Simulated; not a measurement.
Stepwise reaction of `O=C=[N][In]([Cl])[Cl]` with hydrogen, as a gas-phase model of exchange steps in deposition or etching. ΔE in kJ/mol; ΔG adds harmonic PBE0-D4 terms to CCSD(T)/CBS, at 1 bar.

Computed with an electronic-structure code on PBE0-D4/def2-TZVP structures; ΔE is electronic, products minus reactants. CBS: MP2 limit from def2 TZ/QZ plus the TZ coupled-cluster correction, frozen cores. This one scheme is used for every species. DFT in def2-TZVPP. B3LYP here is the variant with VWN-RPA as its local correlation; programs differ in this. def2 core potentials past Kr. For In outer-core shells are correlated without core-valence functions, which leaves a few kJ/mol of doubt a bond. Each species was taken in one conformer, which may not be the lowest.

```csv
step,reaction,PBE-D4,B3LYP-D4,ωB97M-V,CCSD(T)/CBS,ΔG(600 K)
1,`O=C=[N][In]([Cl])[Cl]` + H₂ → `O=C=[N][InH][Cl]` + HCl,71.7,73.8,72.2,78.0,69.1
2,`O=C=[N][InH][Cl]` + H₂ → `O=C=[N][InH2]` + HCl,94.7,96.7,95.0,100.4,90.0
```

By hand: ΔE of the 2 steps together at CCSD(T)/CBS.

(78.0) + (100.4) = 178.4 kJ/mol, or 89.2 kJ/mol a step.

In ΔE each step is higher than the one before. All are uphill at CCSD(T)/CBS. ΔG lies between 69.1 and 90.0 kJ/mol a step. PBE-D4 differs from CCSD(T)/CBS by -6.3 to -5.7 kJ/mol a step. Isolated molecules leave out the surface, adducts and barriers. Largest T1 diagnostic: 0.017.

Wall times of runs on species here (2 to 6 atoms): PBE-D4/def2-TZVPP single point (5 runs), 0.1 to 1.9 s each; PBE0-D4/def2-TZVP vibrational analysis (5 runs), 0.15 to 96 s each. They ran on 2 to 4 threads of Arm Neoverse V2 or Intel Xeon 6975P-C (where recorded). Some hosts were shared with other jobs. The program was a development build.
